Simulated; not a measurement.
CH8AlNSi can be A, `[NH2][AlH][CH2][SiH3]`, or B, `NC[SiH2][AlH2]`.

Calculated with an electronic-structure code (gas phase, PBE0-D4/def2-TZVP geometries, no zero-point term in ΔE). CCSD(T)/CBS adds triple-zeta CCSD(T) − MP2 to the extrapolated MP2 energy (def2 sets, frozen cores). Functionals use def2-TZVPP. Each species was taken in one conformer, which may not be the lowest.

A:

```xyz
12

N     0.943   -0.483    1.930
Al    0.993    0.809    0.726
C     0.298    0.436   -1.060
Si   -1.368   -0.394   -1.063
H     0.560   -1.402    1.777
H     1.279   -0.400    2.875
H     1.598    2.206    1.167
H     1.007   -0.221   -1.579
H     0.246    1.366   -1.636
H    -1.894   -0.652   -2.433
H    -2.372    0.441   -0.345
H    -1.291   -1.706   -0.358
```

B:

Z-matrix (Å, degrees):
```
C
Si 1 1.893
N 1 1.456 2 111.4
H 1 1.103 2 108.4 3 127.3
H 1 1.096 2 107.1 3 -118.9
Al 2 2.458 1 113.5 3 -178.4
H 2 1.498 1 107.8 3 -57.3
H 2 1.493 1 109.6 3 57.5
H 3 1.013 1 111.3 2 177.1
H 3 1.012 1 111.0 2 57.8
H 6 1.592 2 121.3 1 0.4
H 6 1.590 2 120.5 1 -179.7
```

(1) Which is lower in electronic energy at CCSD(T)/CBS, and by how much? (Estimate.)

(2) Give E(B) − E(A) in kcal/mol with CCSD(T)/def2-TZVPP, PBE0-D4, PBE-D4, MP2/def2-TZVPP, r2SCAN-D4, HF/def2-TZVPP, CCSD/def2-TZVPP. (An estimate is asked.)

Largest T1 diagnostic: 0.011.

Results:

(1) Computed: A, by 51.1 kcal/mol.

(2) The calculation gave: CCSD(T)/def2-TZVPP 50.5, PBE0-D4 47.0, PBE-D4 45.9, MP2/def2-TZVPP 54.1, r2SCAN-D4 51.2, HF/def2-TZVPP 49.9, CCSD/def2-TZVPP 50.4. None reverses the order clearly.

From PBE to PBE0 (25 % exact exchange), in def2-TZVPP and without D4, E(B) − E(A) moves by +1.1 kcal/mol.

Wall-clock times of runs on species here (12 atoms): PBE-D4/def2-TZVPP single point (2 runs), 2 to 3.1 s each; PBE0-D4/def2-TZVPP single point (2 runs), 2.1 to 3.6 s each; r2SCAN-D4/def2-TZVPP single point (2 runs), 3.6 to 4.2 s each; PBE0-D4/def2-TZVP relaxation (2 runs), 27 s to 1.9 min each; CCSD(T)/def2-TZVPP single point (2 runs), 70 to 81 s each; PBE0-D4/def2-TZVP vibrational analysis, 2.4 min. They ran on 4 threads of Arm Neoverse V2 or virtual AMD Turin. The hosts were shared with other jobs. The program was a development build.
